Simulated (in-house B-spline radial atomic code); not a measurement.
Atomic self-consistent-field run: the magnesium ion Mg⁴⁺. Method: scalar-relativistic (X2C) M06-2X, spin-polarised, spherical fractional occupations, exact exchange averaged over the configuration, Fermi nucleus of rms radius 3.057 fm. Calculated with an all-electron radial atomic-structure program (B-spline basis).

Command:
```bash
python run_scf.py task.json out
```
Settings (nuclear radius in fm, mass in u):
```
Z                12
configuration    [He] 2s2 2p4
hamiltonian      x2c
method           m062x
spin_polarised   True
nucleus          fermi
rms_radius       3.057
atomic_mass      23.98504
speed_of_light   137.035999084
exact_exchange   averaged over the configuration
```

Output (hartree, bohr):
```
 radial grid: 65 intervals, B-splines of order 8, outer radius 8.5106 bohr

 iter        energy (Eh)    residual
    1        -192.599734    3.81e-02
    2        -192.603616    2.15e-03
    3        -192.603625    1.18e-03
    4        -192.603627    6.41e-04
    5        -192.603628    8.02e-05
    6        -192.603628    1.17e-05
    7        -192.603628    1.72e-06
    8        -192.603628    3.82e-07
    9        -192.603628    2.13e-07

 total energy                      -192.60363
 kinetic                             192.9999
 electron-nucleus                   -437.1658
 Hartree                              65.4341
 exact exchange                       -7.1340
 exchange-correlation                 -6.7378

 orbital      occ     eigenvalue          <r>       <r^2>       <1/r>     <1/r^2>       <r^4>       r_max
 1s up      1.000       -51.3328     0.130473   0.0229425     11.6646     280.233  0.00136588     0.08479
 1s down    1.000       -51.1907     0.129849   0.0226943     11.7028     281.655  0.00133073     0.08467
 2s up      1.000        -6.4097     0.645194     0.49359     2.27042     21.9003    0.434415      0.5234
 2s down    1.000        -6.0807     0.654969    0.509347     2.22226     20.7886    0.466584      0.5283
 2p up      3.000        -5.1741     0.599108    0.445688     2.17266     6.60133    0.415897       0.446
 2p down    1.000        -4.9569     0.612154    0.466448     2.13325      6.3921    0.458945      0.4508
```

Run time, properties included: 0.52 s on 1 thread of Arm Neoverse N1 (shared host).

States collapsed into the nucleus by a negative tau potential were left out of the aufbau.
